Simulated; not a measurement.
`B[O][Zn][SiH3]` + `CO[SiH2]N` → `BN[SiH2]OC` + `[OH][Zn][SiH3]`  (ligand exchange at a B–O bond)

Computed with an electronic-structure code on PBE0-D4/def2-TZVP structures; ΔE is electronic, products minus reactants. CCSD(T)/CBS is the MP2 limit (def2-TZVPP, def2-QZVPP) plus CCSD(T) − MP2 in def2-TZVPP, frozen cores. This one scheme is used for every species. DFT in def2-TZVPP. B3LYP here is the variant with VWN-RPA as its local correlation; programs differ in this. Scalar relativity is left out up to krypton. One conformer a species, not always the lowest.

`B[O][Zn][SiH3]`:

Cartesian coordinates in Å:
```
B -0.479 2.422 -1.275
O -0.671 1.740 -0.144
Zn -0.168 0.074 0.322
Si 0.427 -2.071 1.047
H -0.915 3.545 -1.362
H 0.122 1.941 -2.213
H -0.785 -2.894 1.304
H 1.250 -2.759 0.016
H 1.218 -1.998 2.305
```

`CO[SiH2]N`:

Z-matrix (Å, degrees):
```
C
O 1 1.406
H 1 1.096 2 111.5
H 1 1.097 2 111.6 3 121.4
H 1 1.092 2 108.5 3 -119.3
Si 2 1.645 1 122.7 3 -65.4
N 6 1.706 2 116.5 1 62.3
H 6 1.489 2 109.1 1 -56.3
H 6 1.479 2 103.1 1 -177.3
H 7 1.005 6 122.3 2 -93.4
H 7 1.006 6 123.2 2 68.6
```

`BN[SiH2]OC`:

Z-matrix (Å, degrees):
```
Si
N 1 1.730
O 1 1.639 2 108.1
H 1 1.490 2 110.4 3 -117.9
H 1 1.482 2 107.5 3 121.4
B 2 1.400 1 126.2 3 -110.3
H 2 1.011 1 116.8 3 68.3
C 3 1.408 1 123.4 2 -167.8
H 6 1.198 2 119.7 1 179.5
H 6 1.198 2 118.9 1 -0.8
H 8 1.097 3 111.7 1 48.3
H 8 1.095 3 111.3 1 -73.3
H 8 1.091 3 108.3 1 167.6
```

`[OH][Zn][SiH3]`:

```xyz
7

O    -0.531   -1.679   -2.144
Zn   -0.192   -0.592   -0.771
Si    0.177    0.951    0.950
H    -0.240   -2.589   -2.078
H    -1.022    1.805    1.176
H     1.323    1.849    0.638
H     0.484    0.254    2.230
```

| level | ΔE (kJ/mol) | difference from CCSD(T)/CBS |
| --- | --- | --- |
| PBE-D4 | 12.9 | -3.9 |
| r2SCAN-D4 | 17.3 | 0.5 |
| PBE0-D4 | 16.3 | -0.5 |
| B3LYP-D4 | 19.0 | 2.2 |
| ωB97X-V | 19.5 | 2.7 |
| ωB97M-V | 19.0 | 2.2 |
| B2PLYP | 20.0 | 3.2 |
| PBE | 13.9 | -2.9 |
| r2SCAN | 17.5 | 0.7 |
| PBE0 | 17.1 | 0.3 |
| B3LYP | 20.5 | 3.7 |
| HF/def2-TZVPP | 32.1 | 15.3 |
| MP2/def2-TZVPP | 17.9 | 1.1 |
| SCS-MP2/def2-TZVPP | 20.5 | 3.7 |
| CCSD/def2-TZVPP | 21.2 | 4.4 |
| CCSD(T)/def2-TZVPP | 19.8 | 3.0 |
| HF/def2-QZVPP | 32.0 | 15.2 |
| MP2/def2-QZVPP | 16.1 | -0.7 |
| SCS-MP2/def2-QZVPP | 18.9 | 2.1 |
| HF/CBS(def2) | 31.9 | 15.1 |
| MP2/CBS(def2) | 14.9 | -1.9 |
| CCSD/CBS(def2) | 18.2 | 1.4 |
| CCSD(T)/CBS | 16.8 | 0 |

Largest T1 diagnostic among the species: 0.016.

From PBE to PBE0 (25 % exact exchange), in def2-TZVPP and without D4, ΔE moves by +3.3 kJ/mol. In def2-TZVPP, CCSD(T) changes the Hartree–Fock value by −12.3 kJ/mol (the triples alone add −1.4 kJ/mol) and MP2 changes it by −14.2 kJ/mol.

CCSD(T)/CBS has its own doubt, a few kJ/mol, so smaller differences from it don't rank the levels.

Wall-clock times of runs on species here (7 to 13 atoms): PBE-D4/def2-TZVPP single point (4 runs), 2.9 to 3.3 s each on 2 to 4 threads; r2SCAN-D4/def2-TZVPP single point (4 runs), 4.9 to 7 s each on 2 to 4 threads; wB97X-V/def2-TZVPP single point (4 runs), 8.5 to 11 s each on 2 to 4 threads; CCSD(T)/def2-QZVPP single point, 20 s on one NVIDIA H100 GPU, with 2 threads; PBE0-D4/def2-TZVP relaxation (4 runs), 24 to 72 s each on 2 to 4 threads, plus one NVIDIA H100 GPU for one of the runs; PBE0-D4/def2-TZVP vibrational analysis (2 runs), 2.1 to 2.5 min each on 2 to 4 threads. They ran on various AMD EPYC and Arm Neoverse processors. The hosts and some GPUs were shared with other jobs. The program was a development build.
